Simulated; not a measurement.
Results of a calculation; reference values are marked as such.
Bk+, 96 electrons, occupied as [Rn] 5f9 7s1. Level of theory: non-relativistic Kohn-Sham, r2SCAN, spin-polarised, spherical densities, point nucleus; open shells are filled with parallel spins first (spin-orbit coupling, left out, can overturn this in heavy ions); meta-GGA in the generalised Kohn-Sham scheme; relativity is left out, which matters for an element this heavy (a radial shooting solver on a logarithmic mesh with Libxc functionals).

Local quantities along the radius. ELF = 1/(1 + alpha^2) is the electron localisation function; alpha = (tau - tau_W)/tau_unif compares the Pauli kinetic energy density with that of the uniform gas (summed over spins).

```
   r/bohr * ELF (the largest magnitude, 1, reaches the edge; | marks zero)
0.0009876 |                                                      *
  0.00136 |                                                      *
 0.001873 |                                                      *
   0.0026 |                                                      *
  0.00358 |                                                      *
 0.004931 |                                                      *
 0.006845 |                                                     *
 0.009426 |                                                   *
  0.01298 |                                          *
  0.01788 |                        *
  0.02482 |                  *
  0.03417 |                               *
  0.04706 |                                      *
  0.06533 |                          *
  0.08997 |                       *
   0.1239 |                                    *
    0.172 |                       *
   0.2369 |                         *
   0.3262 |                                       *
   0.4528 |               *
   0.6236 |                               *
   0.8588 |                                 *
    1.192 |                   *
    1.642 |                              *
    2.261 |                          *
    3.138 |     *
    4.322 |                                      *
    5.952 |                                                      *
    8.262 |                                                      *
    11.38 |                                                      *
```

On this mesh the ELF has minima near r = 0.021, 0.077, 0.20, 0.53, 1.2, 3.1 bohr, which separate the shells, and maxima near 0.047 (0.70), 0.12 (0.67), 0.33 (0.72), 0.73 (0.70), 1.9 (0.60).

Self-consistent cycle (total energy in hartree, residual of the potential): 1: -29102.53547, 6e+00; 2: -29104.61080, 4e+00; 3: -29105.04193, 1e+00; 4: -29105.04888, 1e-01; 5: -29105.05095, 6e-02; 6: -29105.05149, 1e-02; 7: -29105.05154, 6e-04; 8: -29105.05154, 1e-03; 9: -29105.05154, 3e-04; 10: -29105.05154, 2e-04; 11: -29105.05154, 5e-06.

Timing: the calculation behind this needed 0.25 s (wall time) on one thread of Arm Neoverse V2. The host was shared with other jobs, which can slow a run.
